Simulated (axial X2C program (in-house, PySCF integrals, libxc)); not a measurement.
The numbers below are computed, except where a source is named.
AlAt⁻: input and output of an EOM-EA-CCSD run

Program: an axial X2C code built on PySCF integrals.

Input and command:
```json
{"zs": [85, 13], "q": -1, "bas": ["dyall-acv3z", "dyall-av3z"], "r0": 2.73, "eom": "ea", "thr": -1.0, "nmax": 92, "grid": [1, 0.96, 1.045, 0.92, 1.09, 1.15], "rq": 0}
```
```bash
python soeom.py task.json out
```

Keys: zs atomic numbers; q charge; bas basis sets; r0 starting distance in Å; eom kind of EOM run; thr threshold in hartree for freezing inner shells (an s shell follows its p shell); nmax most natural virtual spinors; grid distances as factors; rq charge at which the geometry is sought.

Output at R = 2.672 Å (near the PBE0 minimum at charge 0 of the determinant lowest at the starting distance; the state shown can have its own minimum elsewhere), reference AlAt:

```
two-component X2C + atomic mean field  HF
basis functions 229  fitting functions 1256  grid points 5081
iter        total energy     max residual
   1     -23115.715341294     1.26e+02
   2     -23117.448261927     1.13e+02
   3     -23118.581091596     9.33e+01
   4     -23119.617838383     6.38e+01
   5     -23120.613998867     1.56e+01
   6     -23120.719721772     1.94e+00
   7     -23120.758968434     1.12e+00
   8     -23120.771739312     1.08e+00
   9     -23120.775511708     1.03e+00
  10     -23120.777075780     3.93e-01
  11     -23120.777419597     1.08e-01
  12     -23120.777508416     8.21e-02
  13     -23120.777532551     4.37e-02
  14     -23120.777538469     4.20e-02
  15     -23120.777540227     1.26e-02
  16     -23120.777540751     3.89e-03
  17     -23120.777540917     3.59e-03
  18     -23120.777540970     1.18e-03
  19     -23120.777540988     6.65e-04
  20     -23120.777540995     5.10e-04
  21     -23120.777541000     3.86e-04
  22     -23120.777541001     2.09e-04
  23     -23120.777541001     1.35e-04
  24     -23120.777541002     5.93e-05
  25     -23120.777541002     2.57e-05
  26     -23120.777541002     1.24e-05
  27     -23120.777541002     5.21e-06
  28     -23120.777541002     2.36e-06
  29     -23120.777541002     9.35e-07
converged
one-electron -31982.99686225  Coulomb 9099.46078673  exact exchange -433.08286450  xc functional 0.00000000  nuclear repulsion 218.84012652  atomic mean-field constant -22.99872750
correlated 10  virtual 268  natural virtual 92  E(MP2) -0.178358458  MP2 remainder -0.019960363
iter   CCSD correlation   residual
   1     -0.174433740   1.33e-01
   2     -0.181614577   5.48e-02
   3     -0.182485819   1.90e-02
   4     -0.182525021   6.63e-03
   5     -0.182548966   1.79e-03
   6     -0.182543296   8.08e-04
   7     -0.182542666   3.68e-04
   8     -0.182544857   1.68e-04
   9     -0.182544321   7.82e-05
  10     -0.182544505   3.97e-05
  11     -0.182544178   1.76e-05
  12     -0.182544218   7.31e-06
  13     -0.182544227   2.87e-06
(T) -0.007479561  T1 0.0216  D1 0.0334  max T2 0.037
EOM-EA-CCSD roots
2*Omega      energy/Eh   energy/eV  one-particle weight
    1      -0.01233630     -0.3357      0.941
    1       0.01563591      0.4255      0.982
    1       0.02081233      0.5663      0.985
    1       0.02908469      0.7914      0.985
    1       0.05459390      1.4856      0.976
    3      -0.00892259     -0.2428      0.943
    3       0.02890187      0.7865      0.986
    3       0.07370902      2.0057      0.990
    3       0.08589144      2.3372      0.943
    5       0.08365884      2.2765      0.946
    5       0.14174928      3.8572      0.031
    7       0.15527871      4.2253      0.000
```
T1 in the output is the amplitude norm over the root of the electron number; divide by √2 for the Lee–Taylor value.

Reference electrons by ω block (each with its −ω partner): 1/2: 29, 3/2: 14, 5/2: 5, 7/2: 1. Root energies count from the CCSD energy of the reference. Roots of positive energy are unbound. The reference need not be the lowest state of its species. All roots sought are printed; those with a small one-particle weight need a further excitation, are placed far too high, and may in truth lie low or lowest. Inner shells are frozen, and levels at this size can be off by some tenths of an eV.

Time and hardware: the calculation behind this (2 atoms in its input) took 9.8 s of wall time on one thread of Intel Xeon 6975P-C (Granite Rapids). The host was shared with other jobs.
